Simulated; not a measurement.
The numbers below are computed, except where a source is named.
Species: Og VII. Configuration: [Rn] 5f14 6d10 7s1 7p(1/2: 1, 3/2: 0) (not the ground configuration). Level of theory: Dirac Kohn-Sham, BLYP, spin-unpolarised, spherical densities, finite nucleus; Fermi nuclear charge, rms radius 6.14 fm (estimated from 0.836 A^(1/3) + 0.57 fm) (a radial shooting solver on a logarithmic mesh with Libxc functionals).

Normalised radial functions P(r) = r R(r) (large component), r in bohr:

```
   r/bohr * 6d5/2, o 7p1/2, + 7p3/2 (the largest magnitude, 1.03, reaches the edge; | marks zero, & curves that meet)
 0.001069                             &o
   0.0017                             &o
 0.002703                             & o
 0.004299                             *+o
 0.006783                             *+ o
  0.01079                             * + o
  0.01716                             |* &
  0.02707                             |o &
  0.04305                          o  +     *
  0.06847                         &   |       *
   0.1089                           + |*o
   0.1718                   *         |    +o
   0.2733                       o   * +
   0.4346                     +    o  |              *
   0.6857                         *   |       +    o
    1.091  *                    o     |     +
    1.734     o     &                 |
    2.758            +     o       *  |
    4.352                          + o*
    6.922                             &
```

6d5/2: eigenvalue -96.391 eV, 3 radial nodes at r = 0.113, 0.284, 0.648 bohr, <r> = 1.30 bohr, 90 % of the charge inside 1.86 bohr. 7p1/2: eigenvalue -73.658 eV, 5 radial nodes at r = 0.0312, 0.0977, 0.223, 0.462, 0.988 bohr, <r> = 1.84 bohr, 90 % of the charge inside 2.59 bohr. 7p3/2 (empty): eigenvalue -58.716 eV, 5 radial nodes at r = 0.0453, 0.125, 0.275, 0.564, 1.23 bohr, <r> = 2.25 bohr, 90 % of the charge inside 3.14 bohr.

Run time: the run behind this needed 0.17 s of wall time on one thread (processor not recorded).
